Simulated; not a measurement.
Program: an electronic-structure code.

Input file:

```yaml
crystal:
  lattice:
    - [6.62, 0.0, 0.0]
    - [0.0, 6.62, 0.0]
    - [0.0, 0.0, 6.62]
  atoms:
    - { symbol: Ta, position: [0.0001153, 0.01435621, -0.00764351] }
    - { symbol: Ta, position: [0.50011511, 0.00627683, 0.00042799] }
    - { symbol: Ta, position: [0.00011418, 0.4994925, -0.00763431] }
    - { symbol: Ta, position: [0.00011471, 0.01435595, 0.50723218] }
    - { symbol: Ta, position: [0.24984847, 0.25692099, 0.24979236] }
    - { symbol: Ta, position: [0.50011307, 0.50752626, 0.00042101] }
    - { symbol: Ta, position: [0.50011509, 0.00628057, 0.49915935] }
    - { symbol: Ta, position: [0.75037595, 0.25691971, 0.24979213] }
    - { symbol: Ta, position: [0.00011352, 0.4994965, 0.50721832] }
    - { symbol: Ta, position: [0.20502136, 0.75694379, 0.24979099] }
    - { symbol: Ta, position: [0.25755233, 0.25691402, 0.74979126] }
    - { symbol: Ta, position: [0.50011286, 0.50753094, 0.49916037] }
    - { symbol: Ta, position: [0.79522357, 0.75694298, 0.24978986] }
    - { symbol: Ta, position: [0.7426758, 0.2569161, 0.7497914] }
    - { symbol: Ta, position: [0.24985901, 0.75690832, 0.74979259] }
    - { symbol: Ta, position: [0.75036547, 0.75690978, 0.7497909] }
    - { symbol: O, position: [0.50012401, 0.75686527, 0.2497938] }
basis:
  ecutwfc: 420.0
kpoints:
  mp_grid: { grid: [3, 3, 3] }
hamiltonian:
  xc: pbe
scf:
  occupations: { method: gaussian, width: 0.1 }
  lower_state_search: "off"
  max_iter: 57
neb:
  images: 3
  f_tol: 0.05
  max_iterations: 8
  order_check: false
  spring: 50.0
  optimiser: fire
  final_atoms:
    - { symbol: Ta, position: [-0.00760076, -0.00013683, 0.00034492] }
    - { symbol: Ta, position: [0.49361466, -0.00015282, 0.00032167] }
    - { symbol: Ta, position: [0.0004196, 0.49986488, -0.00771458] }
    - { symbol: Ta, position: [-0.0076031, -0.00013576, 0.49912199] }
    - { symbol: Ta, position: [0.24300482, 0.2501508, 0.24972504] }
    - { symbol: Ta, position: [0.48555011, 0.49985569, -0.00767832] }
    - { symbol: Ta, position: [0.49361542, -0.00014826, 0.49911372] }
    - { symbol: Ta, position: [0.74303154, 0.29502326, 0.24972308] }
    - { symbol: Ta, position: [0.00042106, 0.49986552, 0.50715055] }
    - { symbol: Ta, position: [0.24297794, 0.74953679, 0.24972813] }
    - { symbol: Ta, position: [0.24301521, 0.24243655, 0.7497237] }
    - { symbol: Ta, position: [0.4855559, 0.4998589, 0.50714582] }
    - { symbol: Ta, position: [0.74301143, 0.70477319, 0.24971825] }
    - { symbol: Ta, position: [0.74301446, 0.25015814, 0.74972379] }
    - { symbol: Ta, position: [0.24302758, 0.75732051, 0.74972658] }
    - { symbol: Ta, position: [0.74303055, 0.74953172, 0.74971791] }
    - { symbol: O, position: [0.74301675, 0.9998982, 0.2497322] }
  n_images: 5
```

Launched with:

```bash
$ dft run input.yaml --threads 4 --pin off --max-ram 10240MiB --backend cpu --events-out ev --progress --plain --runs-dir out
```

Q: What happens when this is run?

A: The input was rejected before any iteration.

```
Error: YAML parse error: error: line 59 column 3: unknown field `n_images`, expected one of images, spring, climbing, order_check, relax_end_points, f_tol, exx_force_gate, max_iterations, max_displacement, density_extrapolation, optimiser, initial_path, freeze_fraction, magnetization_jump, magnetization_bend, levels_near_fermi, parallel_images, constraints, final_atoms
  --> <input>:59:3
   |
57 |     - { symbol: Ta, position: [0.74303055, 0.74953172, 0.74971791] …
58 |     - { symbol: O, position: [0.74301675, 0.9998982, 0.2497322] }
59 |   n_images: 5
   |   ^ unknown field `n_images`, expected one of images, spring, climbing, order_check, relax_end_points, f_tol, exx_force_gate, max_iterations, max_displacement, density_extrapolation, optimiser, initial_path, freeze_fraction, magnetization_jump, magnetization_bend, levels_near_fermi, parallel_images, constraints, final_atoms
60 | checkpoint: { write: ck, compress: false, write_wavefunctions: fals…
```

Run time: the PBE path search behind this (17 atoms in its input) lasted 0.03 s of wall time on 4 threads of Intel Xeon Platinum 8259CL (Skylake/Cascade Lake). The host was shared with other jobs. The program was a development build.
